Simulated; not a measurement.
Results of a calculation; reference values are marked as such.
Valence configurations of the lawrencium ion Lr+ (all share [Rn]). Level of theory: Dirac Kohn-Sham, BLYP, spin-unpolarised, spherical densities, finite nucleus; open shells fill j = l - 1/2 first; Fermi nuclear charge, rms radius 5.95 fm (estimated from 0.836 A^(1/3) + 0.57 fm) (a radial shooting solver on a logarithmic mesh with Libxc functionals). Energies are relative to 5f14 7s2; eigenvalues in eV.

valence,E (eV),e(5f5/2),e(5f7/2),e(6d3/2),e(7p1/2),e(7s1/2)
5f14 7s2,0.000,-20.680,-18.026,-,-,-11.414
5f14 6d1 7s1,3.010,-19.260,-16.609,-7.720,-,-10.862
5f13.5 7s2 7p0.5,6.230,-24.627,-21.912,-,-7.857,-12.451
5f13 6d1 7s2,11.248,-25.718,-22.952,-9.917,-,-12.133
5f13 7s2 7p1,14.073,-28.641,-25.867,-,-8.537,-13.444
5f12.5 7s2 7p1.5,23.575,-32.716,-29.882,-,-9.190,-14.402
5f12 6d2 7s2,26.103,-30.761,-27.884,-11.191,-,-12.719
5f11 6d3 7s2,44.666,-35.841,-32.853,-12.404,-,-13.215
5f11 6d3 7s1 7p1,49.760,-36.917,-33.927,-13.269,-8.697,-13.855
5f11 6d3 7p2,54.980,-37.952,-34.961,-14.095,-9.175,-

NIST lists [Rn] 5f14 7s2 as the ground configuration; this level of theory agrees among the configurations tried. The energies are those of spherical spin-averaged densities, not of single terms.

Run times: 10 timed runs behind this took 0.17 to 0.22 s of wall time each (median 0.2 s), on one thread (processor not recorded).
